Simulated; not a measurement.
Calculated with an electronic-structure code (gas phase, PBE0-D4/def2-TZVP geometries, no zero-point term in ΔE). CCSD(T)/CBS adds triple-zeta CCSD(T) − MP2 to the extrapolated MP2 energy (def2 sets, frozen cores). This one scheme is used for every species. DFT in def2-TZVPP. B3LYP here is the variant with VWN-RPA as its local correlation; programs differ in this. Each species was taken in one conformer, which may not be the lowest.

Reaction (formal exchange of groups at a C–N bond): `N=C(N)S` + `O[SiH3]` → `N=C(S)[SiH2]O` + NH₃

`N=C(N)S`:

```xyz
8

N     0.068    0.555   -1.489
C     0.095    0.155   -0.290
N    -0.979   -0.472    0.287
S     1.511    0.350    0.782
H     0.974    0.880   -1.807
H    -1.805   -0.452   -0.293
H    -1.143   -0.287    1.262
H     1.280   -0.729    1.548
```

`O[SiH3]`:

Cartesian coordinates in Å:
```
O -1.042 0.221 0.712
Si 0.359 0.083 -0.144
H -1.692 -0.477 0.623
H 1.115 -1.143 0.233
H 1.156 1.286 0.186
H 0.105 0.030 -1.610
```

`N=C(S)[SiH2]O`:

Z-matrix (Å, degrees):
```
Si
O 1 1.632
C 1 1.899 2 104.6
H 1 1.485 2 112.6 3 -118.4
H 1 1.485 2 112.6 3 118.4
H 2 0.969 1 109.9 3 -0.2
S 3 1.763 1 122.0 2 -179.8
N 3 1.270 1 114.0 2 0.2
H 7 1.344 3 96.9 1 0.1
H 8 1.021 3 114.8 1 180.0
```

NH₃:

Cartesian coordinates in Å:
```
N -0.212 -0.186 -0.001
H 0.432 -0.354 0.762
H 0.327 -0.224 -0.858
H -0.547 0.764 0.097
```

```tsv
level	ΔE (kJ/mol)	difference from CCSD(T)/CBS
PBE-D4	-19.6	6.7
r2SCAN-D4	-17.6	8.7
PBE0-D4	-16.7	9.6
B3LYP-D4	-18.8	7.5
ωB97X-V	-14.0	12.3
ωB97M-V	-19.1	7.2
B2PLYP	-16.6	9.7
PBE	-15.4	10.9
r2SCAN	-16.4	9.9
PBE0	-12.7	13.6
B3LYP	-12.0	14.3
HF/def2-TZVPP	-2.0	24.3
MP2/def2-TZVPP	-22.5	3.8
SCS-MP2/def2-TZVPP	-19.5	6.8
CCSD/def2-TZVPP	-20.6	5.7
CCSD(T)/def2-TZVPP	-23.5	2.8
HF/def2-QZVPP	-2.2	24.1
MP2/def2-QZVPP	-24.1	2.2
SCS-MP2/def2-QZVPP	-21.3	5.0
HF/CBS(def2)	-2.2	24.1
MP2/CBS(def2)	-25.2	1.1
CCSD/CBS(def2)	-23.4	2.9
CCSD(T)/CBS	-26.3	0
```

Largest T1 diagnostic among the species: 0.014.

The D4 term adds −6.8 kJ/mol with B3LYP and −3.9 kJ/mol with PBE0; it sums over pairs of atoms, weighted by their polarisabilities, and B3LYP, whose exchange is more repulsive, gets the larger term. In def2-TZVPP, CCSD(T) changes the Hartree–Fock value by −21.5 kJ/mol (the triples alone add −2.9 kJ/mol) and MP2 changes it by −20.4 kJ/mol.

CCSD(T)/CBS has its own doubt, a few kJ/mol and more with outer-core shells, so smaller differences from it don't rank the levels.

Wall times of runs on species here (4 to 10 atoms): PBE0-D4/def2-TZVPP single point (4 runs), 0.46 to 3.3 s each; B3LYP-D4/def2-TZVPP single point (4 runs), 0.83 to 5.5 s each; B97M-V/def2-TZVPP single point (3 runs), 1.2 to 3.5 s each; MP2/def2-QZVPP single point (3 runs), 4.3 to 23 s each; PBE0-D4/def2-TZVP relaxation (4 runs), 2.4 to 35 s each; PBE0-D4/def2-TZVP vibrational analysis (3 runs), 7.5 to 29 s each. They ran on 2 to 4 threads of various AMD EPYC, Arm Neoverse and Intel Xeon processors (where recorded). Some hosts were shared with other jobs. The program was a development build.
